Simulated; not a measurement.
Calculated with an electronic-structure code (gas phase, PBE0-D4/def2-TZVP geometries, no zero-point term in ΔE). CBS: MP2 limit from def2 TZ/QZ plus the TZ coupled-cluster correction, frozen cores. This one scheme is used for every species. DFT in def2-TZVPP. Each species was taken in one conformer, which may not be the lowest.

`[CH3][AlH][Cl]` + `CO[SiH](O)F` → `[CH3][Al]([Cl])[SiH](O)F` + CH₃OH  (formal exchange of groups at the Al–H bond)

```tsv
level	ΔE (kJ/mol)	difference from CCSD(T)/CBS
r2SCAN-D4	137.6	-1.1
B2PLYP	142.1	3.4
r2SCAN	138.0	-0.7
PBE0	122.5	-16.2
MP2/def2-TZVPP	147.5	8.8
CCSD(T)/def2-TZVPP	140.4	1.7
HF/def2-QZVPP	163.8	25.1
MP2/def2-QZVPP	147.1	8.4
SCS-MP2/def2-QZVPP	147.7	9.0
HF/CBS(def2)	164.0	25.3
CCSD(T)/CBS	138.7	0
```

Largest T1 diagnostic among the species: 0.011.

In def2-TZVPP, CCSD(T) changes the Hartree–Fock value by −21.8 kJ/mol (the triples alone add −3.1 kJ/mol) and MP2 changes it by −14.7 kJ/mol. From PBE to PBE0 (25 % exact exchange), in def2-TZVPP and without D4, ΔE moves by +11.1 kJ/mol.

CCSD(T)/CBS has its own doubt, a few kJ/mol and more with outer-core shells, so smaller differences from it don't rank the levels.

Wall-clock times of runs on species here (6 to 11 atoms): PBE0-D4/def2-TZVPP single point (4 runs), 1.2 to 3 s each on 2 to 4 threads; CCSD(T)/def2-QZVPP single point, 87 s on 2 threads. The processor was Intel Xeon 6975P-C (where recorded). Some hosts were shared, and the program was a development build.
